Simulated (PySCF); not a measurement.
**A survey of 29Si NMR shifts**

- NMR shieldings at PBE0/pcSseg-1/GIAO
- geometry: GFN2-xTB
- program: PySCF 2.14.0 with density-fitted response routines
- one conformer, no relativistic terms, one averaged value for each set of equivalent atoms, gas phase

Shieldings were converted by a linear fit to measured shifts: 29Si: δ = 279.94 − 0.822σ (rms 8.9 ppm, 72 shifts, 25.8 ppm with the 6 outliers that the fit left out vs TMS, solution or neat liquid). A few per cent of atoms miss by over 2 rms, more outside the fitted compound classes.

Problem. Give the 29Si shifts of `C[SiH2][SiH2][C@@H]1CC[Si@H]1F`, `CCC[C@H](F)[SiH2]N(C)C`, `CC(=O)[C@@]1(C)C[C@@H]1O[SiH3]`, `CC(=O)[C@@H]1C[C@H]1OC[SiH3]`.

Solution. 
```csv
compound,environment,δ (ppm)
[CH3:1][SiH2:2][SiH2:3][C@@H:4]1[CH2:5][CH2:6][Si@H:7]1[F:8],"Si7: silicon bonded to 2 C, F, H, in a 4-membered ring",16.9
[CH3:1][SiH2:2][SiH2:3][C@@H:4]1[CH2:5][CH2:6][Si@H:7]1[F:8],"Si3: silicon bonded to C, Si, 2 H",-66.9
[CH3:1][SiH2:2][SiH2:3][C@@H:4]1[CH2:5][CH2:6][Si@H:7]1[F:8],"Si2: silicon bonded to C, Si, 2 H",-74.1
CCC[C@H](F)[SiH2]N(C)C,"silicon bonded to C, N, 2 H",-31.6
CC(=O)[C@@]1(C)C[C@@H]1O[SiH3],"silicon bonded to O, 3 H",-36.9
CC(=O)[C@@H]1C[C@H]1OC[SiH3],"silicon bonded to C, 3 H",-67.4
```

Problem. Match the shifts 21.7, -27.5, -37.4, -52.4, -61.1, -70.4 ppm to `C=C1CO[C@@H](CO)C[SiH2]1`, `CC(=O)C[C@@H]1C[C@@H]1O[SiH3]`, `C[C@@H]1CS[Si@H](Cl)C1`, `CCO[C@@H]1C[C@]1([SiH3])C=O`, `C#CC[SiH2]O[C@@H](C)CO`, `C#C/C=C\[Si@@H](C#N)C=O`.

Solution. 21.7: C[C@@H]1CS[Si@H](Cl)C1 (silicon bonded to C, Cl, S, H, in a 5-membered ring); -27.5: C#CC[SiH2]O[C@@H](C)CO (silicon bonded to C, O, 2 H); -37.4: CC(=O)C[C@@H]1C[C@@H]1O[SiH3] (silicon bonded to O, 3 H); -52.4: C=C1CO[C@@H](CO)C[SiH2]1 (silicon bonded to 2 C, 2 H, in a 6-membered ring); -61.1: CCO[C@@H]1C[C@]1([SiH3])C=O (silicon bonded to C, 3 H); -70.4: C#C/C=C\[Si@@H](C#N)C=O (silicon bonded to 3 C, H).

Timing: 10 timed runs behind this (PBE0/pcSseg-1 NMR shielding; inputs of 14 to 25 atoms) took 29 s to 2 min of wall time each (median 85 s), on one thread of various Arm Neoverse and Intel Xeon processors. The hosts were shared with other jobs, which can slow a run.
